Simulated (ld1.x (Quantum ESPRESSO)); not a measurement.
The numbers below are computed, except where a source is named.
**Hardness and transferability of assorted potentials**

Generated with ld1.x 7.5 (TM, RRKJ, ultrasoft, PAW), atompaw 4.2 or ONCVPSP 4.0.1. The cutoff is in Ry: for ld1.x and atompaw files where the sum of valence levels is converged to 10 mRy in a Bessel basis, for ONCV files where the hardest occupied wave has 1 mHa per electron of residual kinetic energy. The error is the largest all-electron minus pseudo excitation energy over each file’s own four to seven test configurations (ionisations up to +4, promotions, holes and added fractions of an electron), all of which were solved. The labels leave out finer settings (local radius, basis sizes, second energies), which also bear on the numbers. Spin-polarised tests are not counted. The rows are a selection from randomly drawn settings: files with unsolved tests, undetermined cutoffs or missed reference levels are left out.

A true bound ghost makes a file unfit for plane-wave use even where its test errors are small: the radial tests pick states by their node count and pass the ghost by.

```csv
element,potential,cutoff (Ry),largest error (meV),bound ghosts
Fe,"TM, LDA (PZ), scalar-relativistic, rc 1.40/1.15/1.85 (spd), local smoothed, core correction yes, reference 3s2 3p6 3d6 4s0 4p0",80,+310,none
Hg,"PAW, PBEsol, scalar-relativistic, rc 2.10/3.50/2.10 (spd), local smoothed, core correction yes, reference 5d10 6s2 6p0",25,-91,"s, p"
```

Problem. Fill in the row for F: TM, LDA (PZ), non-relativistic, rc 0.75/1.30/1.00 (spd), local d, core correction yes, reference 2s2 2p5.

Solution. cutoff 140 Ry, largest error +1696 meV, bound ghosts: none.

Problem. Fill in the row for Ra: TM, PBEsol, fully relativistic, rc 4.00/4.20/4.20 (spd), local smoothed, core correction yes, reference 6d0 7s2 7p0.

Solution. cutoff 6 Ry, largest error -32 meV, bound ghosts: none.

Problem. Fill in the row for Ga: TM, PBEsol, scalar-relativistic, rc 2.00/1.70/1.70 (spd), local p, core correction yes, reference 4s2 4p0.

Solution. cutoff 15 Ry, largest error -122 meV, bound ghosts: d.

Time and hardware: 5 timed runs behind this took 0.99 to 2.5 s of wall time each (median 1.4 s), on one thread (processor not recorded).
